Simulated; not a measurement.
Consider the formal exchange of groups at a B–Si bond: `B[SiH](B)O` + `BC=C` → `B/C=C/B` + `B[SiH2]O`.

Gas-phase electronic energies from the program, PBE0-D4/def2-TZVP geometries. CBS: MP2 limit from def2 TZ/QZ plus the TZ coupled-cluster correction, frozen cores. DFT in def2-TZVPP. B3LYP here is the variant with VWN-RPA as its local correlation; programs differ in this. Each species was taken in one conformer, which may not be the lowest.

```
             level  ΔE (kJ/mol)  difference from CCSD(T)/CBS
         revPBE-D4        -21.0                          8.9
           PBE0-D4        -24.6                          5.3
        r2SCAN0-D4        -28.2                          1.7
           ωB97X-V        -28.5                          1.4
              PBE0        -25.3                          4.6
             B3LYP        -31.2                         -1.3
           r2SCAN0        -28.4                          1.5
CCSD(T)/def2-TZVPP        -30.1                         -0.2
    MP2/def2-QZVPP        -37.1                         -7.2
SCS-MP2/def2-QZVPP        -37.5                         -7.6
       CCSD(T)/CBS        -29.9                            0
```

Largest T1 diagnostic among the species: 0.014.

Leaving LDA and LC-ωPBE aside and taking each functional with its dispersion term where it has one, the values, not all of them listed here, spread over 13.4 kJ/mol, from BHLYP-D4 to PBE-D4. From BLYP to BHLYP (50 % exact exchange), in def2-TZVPP and without D4, ΔE moves by −7.1 kJ/mol. At CCSD(T), def2-SVP lies −4.0 kJ/mol from the extrapolated value and def2-TZVPP −0.1 kJ/mol.

CCSD(T)/CBS has its own doubt, a few kJ/mol and more with outer-core shells, so smaller differences from it don't rank the levels.

Wall-clock times of runs on species here (8 to 10 atoms): revPBE-D4/def2-TZVPP single point (4 runs), 1.5 to 4.6 s each; BHLYP-D4/def2-TZVPP single point (4 runs), 1.5 to 6 s each; PBE0-D4/def2-TZVPP single point (4 runs), 2 to 5.5 s each; wB97X-V/def2-TZVPP single point (4 runs), 4.8 to 16 s each; PBE0-D4/def2-TZVP relaxation (4 runs), 9 to 77 s each; PBE0-D4/def2-TZVP vibrational analysis (4 runs), 49 s to 3.1 min each. They ran on 2 threads of various Arm Neoverse and Intel Xeon processors (where recorded). Some hosts were shared, and the program was a development build.
